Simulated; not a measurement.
Isomer energy: PBE against PBE0 for 9 period-4 main-group species (kcal/mol; each level at its own relaxed geometries; where no basis is named, def2-TZVP; DFT functionals carry a dispersion term only where D3 is named).

```csv
species,quantity,PBE
"[Cl3Ge]+, singlet","bonds 1 Cl–Cl, 2 Cl–Ge (Cs) above bonds 3 Cl–Ge (D3h)",42.5
"Ge2H4O2, singlet","[O]=[GeH][O][GeH3] (Cs) above bonds 3 Ge–H, 3 Ge–O, 1 H–O (Cs)",37.1
"Ge2H6O2, singlet",[OH][GeH2][GeH2][OH] (C2) above [OH][GeH2][O][GeH3] (C1),5.2
"[F3Ge]+, singlet","bonds 1 F–F, 1 F–Ge (Cs) above bonds 3 F–Ge (D3h)",95.8
"Ga(Me)2(NH2) (SMILES [CH3][Ga]([CH3])[NH2]), singlet","bonds 1 C–C, 1 C–Ga, 3 C–H, 1 C–N, 3 Ga–H, 2 H–N (Cs) above [CH3][Ga]([CH3])[NH2] (C2v)",52.7
"GeH2Si2, singlet",[Si]1=[SiH][GeH]=1 (Cs) above [SiH]1=[Ge]=[SiH]1 (C2v),10.8
"[Br3Ge]+, singlet","bonds 1 Br–Br, 2 Br–Ge (Cs) above bonds 3 Br–Ge (D3h)",32.4
"Ge(Me)4 (SMILES [CH3][Ge]([CH3])([CH3])[CH3]), singlet",C[C](C)(C)[GeH3] (C3v) above [CH3][Ge]([CH3])([CH3])[CH3] (Td),24.0
"[Ge3H7]+, singlet","bonds 2 Ge–Ge, 8 Ge–H (C1) above bonds 2 Ge–Ge, 7 Ge–H (C2v)",1.2
```

Task: Predict the sign and size of the difference between PBE and PBE0 for these rows.

Result: Over these rows PBE lies above PBE0 in 1 and below it in 7. Mean signed difference -2.98 kcal/mol (median -1.72), mean absolute 3.07 kcal/mol. Range: -8.7 ([F3Ge]+, singlet) to +0.4 (GeH2Si2, singlet); nearest: Ge(Me)4 (SMILES [CH3][Ge]([CH3])([CH3])[CH3]), singlet.

```json
[
 {"species": "[F3Ge]+, singlet", "quantity": "bonds 1 F–F, 1 F–Ge (Cs) above bonds 3 F–Ge (D3h)", "PBE": "95.8", "PBE0": "104.6", "PBE − PBE0": "-8.7"},
 {"species": "[Cl3Ge]+, singlet", "quantity": "bonds 1 Cl–Cl, 2 Cl–Ge (Cs) above bonds 3 Cl–Ge (D3h)", "PBE": "42.5", "PBE0": "48.7", "PBE − PBE0": "-6.1"},
 {"species": "[Br3Ge]+, singlet", "quantity": "bonds 1 Br–Br, 2 Br–Ge (Cs) above bonds 3 Br–Ge (D3h)", "PBE": "32.4", "PBE0": "38.0", "PBE − PBE0": "-5.6"},
 {"species": "Ge2H4O2, singlet", "quantity": "[O]=[GeH][O][GeH3] (Cs) above bonds 3 Ge–H, 3 Ge–O, 1 H–O (Cs)", "PBE": "37.1", "PBE0": "39.8", "PBE − PBE0": "-2.7"},
 {"species": "Ga(Me)2(NH2) (SMILES [CH3][Ga]([CH3])[NH2]), singlet", "quantity": "bonds 1 C–C, 1 C–Ga, 3 C–H, 1 C–N, 3 Ga–H, 2 H–N (Cs) above [CH3][Ga]([CH3])[NH2] (C2v)", "PBE": "52.7", "PBE0": "54.4", "PBE − PBE0": "-1.7"},
 {"species": "Ge2H6O2, singlet", "quantity": "[OH][GeH2][GeH2][OH] (C2) above [OH][GeH2][O][GeH3] (C1)", "PBE": "5.2", "PBE0": "6.7", "PBE − PBE0": "-1.4"},
 {"species": "[Ge3H7]+, singlet", "quantity": "bonds 2 Ge–Ge, 8 Ge–H (C1) above bonds 2 Ge–Ge, 7 Ge–H (C2v)", "PBE": "1.2", "PBE0": "2.1", "PBE − PBE0": "-1.0"},
 {"species": "Ge(Me)4 (SMILES [CH3][Ge]([CH3])([CH3])[CH3]), singlet", "quantity": "C[C](C)(C)[GeH3] (C3v) above [CH3][Ge]([CH3])([CH3])[CH3] (Td)", "PBE": "24.0", "PBE0": "24.0", "PBE − PBE0": "0.0"},
 {"species": "GeH2Si2, singlet", "quantity": "[Si]1=[SiH][GeH]=1 (Cs) above [SiH]1=[Ge]=[SiH]1 (C2v)", "PBE": "10.8", "PBE0": "10.4", "PBE − PBE0": "+0.4"}
]
```

Energies are electronic, between relaxed structures, without zero-point terms. PBE0 is itself an approximate functional, so these are differences between two approximations. How the rows were picked: each rests on the lowest structure that PBE0 found for a species, and only if it has the bonds drawn (isomer and cluster sets apart). 19 such values of this class stand on points that pass the checks (modes over 15 cm⁻¹, clear bonding, no singlet with degenerate open orbitals and, where defined, T1 under 0.022 for singlets or 0.03 for open shells and <S²> within 0.1 of the pure value); species with a large T1 in CCSD(T) are not taken. For 15 of them PBE reaches like points (same bonds, angles within 12°, torsions within 30°, angle sums at three-coordinate atoms within 8°) that pass too; the other 4 are left out, so the spread may be understated. These 9, one a species, are a random draw from those not tabulated elsewhere. Differences are taken before rounding.

[F3Ge]+, singlet: Which piece holds the charge is not read from the run.
Ge(Me)4 (SMILES [CH3][Ge]([CH3])([CH3])[CH3]), singlet: The multiplicity was held at 1; both isomers are saturated closed-shell molecules.
